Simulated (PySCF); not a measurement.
Isomers of C8H7NS, mass 149.030 u with the commonest isotopes. The calculation used PBE0-D3(BJ)/def2-SVP geometry optimisation, gas phase (PySCF). One conformer each, none proved a minimum here; rigid rotors.

Task: Order these by dipole moment, smallest first.
A. `[CH:1]#[C:2][c:3]1[cH:4][cH:5][c:6]([CH:7]=[S:8])[n:9]1[CH3:10]` with C5–C6–C7–S8 0°
B. `[SH:1][c:2]1[cH:3][cH:4][cH:5][c:6]2[cH:7][cH:8][nH:9][c:10]12` with H–S1–C2–C3 0°
C. `[CH3:1][S:2][c:3]1[cH:4][cH:5][c:6]([C:7]#[N:8])[cH:9][cH:10]1` with C1–S2–C3–C4 0° (4-(methylthio)benzonitrile)

Result: B (1.21 D), A (4.45 D), C (5.31 D).

Task: Order these by rotational constant A, smallest first.
A. `[CH:1]#[C:2][c:3]1[cH:4][cH:5][c:6]([CH:7]=[S:8])[n:9]1[CH3:10]` with C5–C6–C7–S8 0°
B. `[SH:1][c:2]1[cH:3][cH:4][cH:5][c:6]2[cH:7][cH:8][nH:9][c:10]12` with H–S1–C2–C3 0°
C. `[CH3:1][S:2][c:3]1[cH:4][cH:5][c:6]([C:7]#[N:8])[cH:9][cH:10]1` with C1–S2–C3–C4 0° (4-(methylthio)benzonitrile)

Result: B (1782 MHz), A (3356 MHz), C (4091 MHz).

Task: Order these by rotational constant C, smallest first.
A. `[SH:1][c:2]1[cH:3][cH:4][cH:5][c:6]2[cH:7][cH:8][nH:9][c:10]12` with H–S1–C2–C3 0°
B. `[CH:1]#[C:2][c:3]1[cH:4][cH:5][c:6]([CH:7]=[S:8])[n:9]1[CH3:10]` with C5–C6–C7–S8 0°
C. `[CH3:1][S:2][c:3]1[cH:4][cH:5][c:6]([C:7]#[N:8])[cH:9][cH:10]1` with C1–S2–C3–C4 0° (4-(methylthio)benzonitrile)

Result: C (494.0 MHz), B (524.2 MHz), A (704.9 MHz).

| SMILES | point group | Ia (u·Å²) | Ib (u·Å²) | Ic (u·Å²) | κ | μa (D) | μb (D) | μc (D) |
| --- | --- | --- | --- | --- | --- | --- | --- | --- |
| CSc1ccc(C#N)cc1 | Cs | 123.54 | 902.86 | 1023.12 | -0.96 | 5.23 | 0.96 | 0.00 |
| Sc1cccc2cc[nH]c12 | Cs | 283.68 | 433.23 | 716.92 | -0.14 | 0.44 | 1.13 | 0.00 |
| C#Cc1ccc(C=S)n1C | Cs | 150.58 | 816.68 | 964.02 | -0.93 | 4.04 | 1.87 | 0.00 |

Cost: 3 timed runs behind this (PBE0-D3(BJ)/def2-SVP geometry optimisation; inputs of 17 atoms) took 96 s to 4.9 min of wall time each, on one thread of Arm Neoverse V1 or Arm Neoverse V2 (where recorded). Some hosts were shared with other jobs.
